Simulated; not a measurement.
The gradient vanishes at this geometry of [AlHF]+.

```xyz
3

Al     0.0000     0.0000     0.0310
H      0.0000     0.0000     1.6145
F      0.0000     0.0000    -1.6455
```
Charge +1, spin multiplicity 1.

Question: Is this stationary point a minimum or a saddle point for frozen-core full CI/6-31G, restricted? Give the evidence from the Hessian.

Answer: Minimum. Modes (cm⁻¹): 339, 339, 861, 1950. Full CI is exact only within this basis and frozen core, and gives the lowest state of the symmetry of its starting determinant.
